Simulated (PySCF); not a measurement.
Al(OH)3(PH3) (AlH6O3P), SMILES P.[OH][Al]([OH])[OH] (of its parts, which are bonded in the computed structure), neutral, multiplicity 1. Atoms are numbered in the order given.

```xyz
11

Al     0.0000     0.0000     0.7012
O      1.6435    -0.4515     0.9236
H      1.8727    -1.3088     1.2855
O     -1.2128    -1.1976     0.9236
H     -2.0698    -0.9674     1.2855
O     -0.4308     1.6491     0.9236
H      0.1971     2.2762     1.2855
P      0.0000     0.0000    -1.8375
H      0.2296    -1.2180    -2.5254
H      0.9400     0.8078    -2.5254
H     -1.1696     0.4102    -2.5254
```
Charge 0, spin multiplicity 1.

The structure is a stationary point at PBE0-D3(BJ)/def2-SVP. The structure was generated by enumeration; whether it is a known compound was not checked. One conformer was computed; it need not be the lowest.

The numbers are results of PBE/def2-TZVP (PySCF), not measurements.

ESP charges are fitted to the potential on shells at 1.4 to 2.0 van der Waals radii. Atomic charges (e):

```json
[
 {"atom": "Al1", "ESP fit": "___", "Löwdin": "-0.68", "IAO": "1.17", "Mulliken": "0.49", "meta-Löwdin": "1.08"},
 {"atom": "O2", "ESP fit": "___", "Löwdin": "-0.12", "IAO": "-0.84", "Mulliken": "-0.54", "meta-Löwdin": "-0.79"},
 {"atom": "H3", "ESP fit": "0.42", "Löwdin": "0.17", "IAO": "0.36", "Mulliken": "0.30", "meta-Löwdin": "0.34"},
 {"atom": "O4", "ESP fit": "___", "Löwdin": "-0.12", "IAO": "-0.84", "Mulliken": "-0.54", "meta-Löwdin": "-0.79"},
 {"atom": "H5", "ESP fit": "0.43", "Löwdin": "0.17", "IAO": "0.36", "Mulliken": "0.30", "meta-Löwdin": "0.34"},
 {"atom": "O6", "ESP fit": "___", "Löwdin": "-0.12", "IAO": "-0.84", "Mulliken": "-0.54", "meta-Löwdin": "-0.79"},
 {"atom": "H7", "ESP fit": "0.42", "Löwdin": "0.17", "IAO": "0.36", "Mulliken": "0.30", "meta-Löwdin": "0.34"},
 {"atom": "P8", "ESP fit": "0.18", "Löwdin": "0.45", "IAO": "0.20", "Mulliken": "-0.10", "meta-Löwdin": "0.13"},
 {"atom": "H9", "ESP fit": "___", "Löwdin": "0.03", "IAO": "0.02", "Mulliken": "0.11", "meta-Löwdin": "0.04"},
 {"atom": "H10", "ESP fit": "___", "Löwdin": "0.03", "IAO": "0.02", "Mulliken": "0.11", "meta-Löwdin": "0.04"},
 {"atom": "H11", "ESP fit": "___", "Löwdin": "0.03", "IAO": "0.02", "Mulliken": "0.11", "meta-Löwdin": "0.04"}
]
```

Q: What belongs in the gaps? (Estimate from the structure and the level; the computed values follow.)

A: 
- Al1, ESP fit: 1.03
- O2, ESP fit: -0.86
- O4, ESP fit: -0.86
- O6, ESP fit: -0.85
- H9, ESP fit: 0.03
- H10, ESP fit: 0.03
- H11, ESP fit: 0.03
